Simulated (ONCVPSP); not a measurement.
# LDA (Perdew-Wang 92) ONCV dataset for Ca (Z = 20), scalar-relativistic all-electron reference.

* Element: calcium (Ca)
* Generator: ONCVPSP 4.0.1
* Type: optimised norm-conserving Vanderbilt (ONCV)
* Functional: LDA (Perdew-Wang 92)
* Relativity: scalar-relativistic
* Frozen core: [Ne]
* Valence charge: 10
* Reference configuration: 3s2 3p6 3d0.5 4s1.5
* Partial waves: 3s+4s: rc 1.80 bohr, ncon 4, nbas 7, qcut 6.1 1/bohr, 2 projectors; 3p: rc 1.65 bohr, ncon 4, nbas 9, qcut 7.1 1/bohr, 3 projectors, debl 0.8 Ha; 3d: rc 2.80 bohr, ncon 4, nbas 9, qcut 5.5 1/bohr, 3 projectors, debl 2.7 Ha
* Local potential: polynomial inside 1.50 bohr (lpopt 1, dvloc0 -1 Ha)
* Core correction: Teter function fitted to the true core (icmod 2), fcfact 0.75

In the p channel the program set the typed energies aside and used -0.975, 0.250, 1.050 Ha.

All-electron outer shells of the reference configuration (LDA (PZ), scalar-relativistic, ld1.x):

```csv
shell,level (eV),outermost node (bohr),outermost maximum (bohr)
2p,-332.86,–,0.25
3s,-45.29,0.45,0.99
3p,-26.53,0.42,1.06
4s,-3.54,1.44,3.42
3d,-1.25,–,1.34
```

(1) Estimate the cutoffs (Ha) at which the residual kinetic energy of the hardest occupied pseudo-wave falls to 1 and 0.1 mHa per electron.

(2) Does the potential have ghost states?

Results:

(1) 15 Ha and 18 Ha. The cutoffs count occupied waves only; projector 3 of the d channel, the hardest unoccupied one, needs 55 Ha at the loose tolerance.

(2) No bound ghost flagged; no localised positive-energy state flagged.

Its largest configuration-test error is +24 meV (3s2 3p6 3d0 4s1). 1 of 4 tests not solved or not reliable.

The ONCVPSP run behind this took 5.3 s of wall time on one thread (processor not recorded).
